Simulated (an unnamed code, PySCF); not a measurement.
C3H8FNSi. Atoms are numbered in the order given.

```xyz
14

C      2.8551     0.8846    -0.1845
C      1.4776     0.4336    -0.5657
N      0.8058    -0.3544     0.1684
C     -0.5102    -0.7464    -0.1963
F     -0.9218    -0.2878    -1.4571
Si    -1.7348    -0.0522     1.0996
H      3.5821     0.5932    -0.9606
H      3.1491     0.4410     0.7768
H      2.8907     1.9841    -0.1076
H      1.0665     0.8109    -1.5188
H     -0.5438    -1.8504    -0.2316
H     -1.4248    -0.6155     2.4424
H     -3.1247    -0.4216     0.7088
H     -1.5873     1.4295     1.1101
```

Coordinates come from a ωB97X-D3(BJ)/def2-SVP optimisation. The structure was generated by enumeration; whether it is a known compound was not checked. The values are those of a single conformer.

Vertical ionisation energy (IE) and electron affinity (EA) in eV. Rows of orbital energies are one-electron estimates. Where ΔSCF, EOM or ADC give a negative EA the extra electron is unbound and the value depends on the basis.

```csv
level,IE,EA
"−ε(HOMO), −ε(LUMO), r2SCAN/def2-TZVP (PySCF)",6.67,1.19
"−ε(HOMO), −ε(LUMO), PBE/def2-TZVP (PySCF)",6.36,1.41
"ΔSCF, ωB97X-V/def2-SVPD (unnamed code), final states of multiplicity 2 and 2",10.02,-1.57
"ΔSCF, PBE/def2-SVPD (unnamed code), final states of multiplicity 2 and 2",9.50,-1.05
```

### Question
What vertical singlet–triplet gap does ΔSCF give with ωB97X-V/def2-SVPD (unnamed code) and with PBE/def2-SVPD (unnamed code)? (An estimate is asked for; the answer gives what the named calculation found.)

### Answer
4.87 and 4.64 eV (triplet above singlet where positive).
